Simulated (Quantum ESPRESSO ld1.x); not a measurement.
Q: Np LXI, configuration [Ar] 3d10 4s2 4p3. Calculated with ld1.x of Quantum ESPRESSO 7.5: Dirac Kohn-Sham, LDA (Slater exchange, Perdew-Zunger correlation), spin-unpolarised, spherical densities, point nucleus; open shells are shared between the two j in proportion to 2j + 1. Some entries of the table are withheld. Estimate them.

orbital,occ.,eigenvalue (Ry),<1/r> (bohr^-1)
1s1/2,2,-9000.90,125.4
2s1/2,2,-1900.29,31.82
2p1/2,2,(1),(2)
2p3/2,4,(3),(4)
3s1/2,2,-664.355,11.76
3p1/2,2,-639.397,11.65
3p3/2,4,-567.791,9.381
3d3/2,4,(5),(6)
3d5/2,6,(7),(8)
4s1/2,2,-323.751,5.678
4p1/2,1,-312.736,5.595
4p3/2,2,-287.927,4.800

A: 
(1) 2p1/2 eigenvalue (Ry): -1843.35
(2) 2p1/2 <1/r> (bohr^-1): 31.69
(3) 2p3/2 eigenvalue (Ry): -1545.52
(4) 2p3/2 <1/r> (bohr^-1): 23.11
(5) 3d3/2 eigenvalue (Ry): -529.937
(6) 3d3/2 <1/r> (bohr^-1): 9.262
(7) 3d5/2 eigenvalue (Ry): -515.254
(8) 3d5/2 <1/r> (bohr^-1): 8.810

Cost: the run behind this needed 0.86 s of wall time on one thread (processor not recorded).
